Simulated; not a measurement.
The numbers below are computed, except where a source is named.
Problem. Isoelectronic series with 33 electrons, all held in the configuration [Ar] 3d10 4s2 4p3, which need not be the ground one along the series. Code: a radial shooting solver on a logarithmic mesh with Libxc functionals. Model: scalar-relativistic Kohn-Sham, PBE, spin-polarised, spherical densities, finite nucleus; open shells are filled with parallel spins first (spin-orbit coupling, left out, can overturn this in heavy ions); Fermi nuclear charge, rms radius of each element as measured or else 0.836 A^(1/3) + 0.57 fm. Total energies (hartree) and orbital eigenvalues (eV):

| ion | E (hartree) | 4p up | 4s down | 4s up | 3d down |
|---|---|---|---|---|---|
| Rf71+ | -33764.7977 | -5521.234 | -6168.674 | -6192.032 | -9622.045 |
| Sg73+ | -35395.7429 | -5823.955 | -6536.729 | -6560.600 | -10122.93 |
| Ds77+ | -38838.8002 | -6456.961 | -7321.012 | -7345.865 | -11163.99 |
| Cn79+ | -40658.3828 | -6787.491 | -7739.215 | -7764.533 | -11704.23 |
| Fl81+ | -42547.5369 | -7127.555 | -8176.009 | -8201.769 | -12257.69 |
| Lv83+ | -44511.2896 | -7477.285 | -8632.705 | -8658.882 | -12824.41 |
| Og85+ | -46554.2729 | -7836.825 | -9110.569 | -9137.131 | -13404.42 |

Estimate the row of Hs75+.

Solution. E (hartree) -37086.7923; 4p up -6135.818; 4s down -6920.698; 4s up -6945.067; 3d down -10636.89.

Time and hardware: 8 timed runs behind this took 0.18 to 0.19 s of wall time each (median 0.18 s), on one thread (processor not recorded).
